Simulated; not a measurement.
Species: Nd VI. Configuration: [Kr] 4d10 4f2 5s2 5p4 6s1 (not the ground configuration).

Calculated with a radial shooting solver on a logarithmic mesh with Libxc functionals: scalar-relativistic Kohn-Sham, exchange-only B88, spin-polarised, spherical densities, finite nucleus; open shells are filled with parallel spins first (spin-orbit coupling, left out, can overturn this in heavy ions); Fermi nuclear charge, rms radius 4.9123 fm.

Energy parts (Ry):
total: -19229.3120
kinetic: 20471.5666
electron-nucleus: -46420.2517
Hartree: 7154.2520
exchange: -434.8789

Orbitals (lengths in bohr, moments of r in powers of bohr; r(max) is where P^2 peaks; r(90%) holds 90 % of the orbital's charge):
| orbital | occ. | eigenvalue (Ry) | r(90%) | r(max) | <1/r> | <r^4> |
|---|---|---|---|---|---|---|
| 1s up | 1 | -3195.421 | 0.0426 | 0.01510 | 66.04 | 1.526e-06 |
| 1s down | 1 | -3195.406 | 0.0426 | 0.01510 | 66.04 | 1.526e-06 |
| 2s up | 1 | -521.3752 | 0.156 | 0.08550 | 15.26 | 0.0002488 |
| 2s down | 1 | -521.3670 | 0.156 | 0.08550 | 15.26 | 0.0002488 |
| 2p up | 3 | -466.7006 | 0.145 | 0.06892 | 14.39 | 0.0001832 |
| 2p down | 3 | -466.6886 | 0.145 | 0.06892 | 14.39 | 0.0001832 |
| 3s up | 1 | -117.4443 | 0.391 | 0.2438 | 5.560 | 0.009936 |
| 3s down | 1 | -117.3781 | 0.391 | 0.2438 | 5.562 | 0.009920 |
| 3p up | 3 | -100.1999 | 0.396 | 0.2388 | 5.254 | 0.01038 |
| 3p down | 3 | -100.1326 | 0.396 | 0.2387 | 5.256 | 0.01036 |
| 3d up | 5 | -76.24623 | 0.378 | 0.1961 | 4.986 | 0.008492 |
| 3d down | 5 | -76.19161 | 0.377 | 0.1961 | 4.988 | 0.008468 |
| 4s up | 1 | -27.66473 | 0.868 | 0.5640 | 2.339 | 0.2465 |
| 4s down | 1 | -27.49268 | 0.867 | 0.5640 | 2.339 | 0.2457 |
| 4p up | 3 | -21.98362 | 0.928 | 0.5881 | 2.159 | 0.3202 |
| 4p down | 3 | -21.80979 | 0.927 | 0.5880 | 2.160 | 0.3186 |
| 4d up | 5 | -13.89521 | 1.04 | 0.6147 | 1.899 | 0.5058 |
| 4d down | 5 | -13.71340 | 1.04 | 0.6145 | 1.902 | 0.4999 |
| 5s up | 1 | -7.51960 | 1.93 | 1.267 | 0.9769 | 6.108 |
| 5s down | 1 | -7.24449 | 1.94 | 1.265 | 0.9766 | 6.157 |
| 5p up | 3 | -5.93703 | 2.17 | 1.396 | 0.8663 | 9.617 |
| 5p down | 1 | -5.66651 | 2.18 | 1.398 | 0.8632 | 9.779 |
| 4f up | 2 | -5.19819 | 1.43 | 0.6327 | 1.436 | 1.838 |
| 4f down | 0 | -4.98802 | 1.42 | 0.6309 | 1.446 | 1.781 |
| 5d up | 0 | -3.82177 | 2.75 | 1.698 | 0.6851 | 24.21 |
| 5d down | 0 | -3.57188 | 2.77 | 1.709 | 0.6777 | 25.21 |
| 6s up | 1 | -3.10824 | 3.85 | 2.674 | 0.4738 | 97.29 |
| 6s down | 0 | -2.89876 | 3.92 | 2.691 | 0.4676 | 104.1 |
| 6p up | 0 | -2.59923 | 4.31 | 3.001 | 0.4239 | 153.0 |
| 5f up | 0 | -2.02744 | 4.25 | 2.658 | 0.4499 | 137.0 |
| 7s up | 0 | -1.67600 | 6.54 | 4.835 | 0.2799 | 833.1 |

The highest occupied level is 6s up at -42.290 eV. The configuration is held as typed, so some empty levels lie below it. The electron density at the nucleus is 4.727e+05 e/bohr^3 (large components only). The density falls to 0.001 e/bohr^3 at r = 3.86 bohr. Spin moment in Bohr magnetons: 5. Summed over all electrons, <r^2> = 35.49 bohr^2, which gives a Langevin (diamagnetic) susceptibility term of -28.1 x 10^-6 cm^3/mol. The spin density at the nucleus is 61.94 e/bohr^3 (1s -0.76, 2s 0.13, 3s -3.75, 4s 0.38, 5s -0.18, 6s 66.14).

Timing: the run behind this took 0.34 s (wall time) on one thread (processor not recorded).
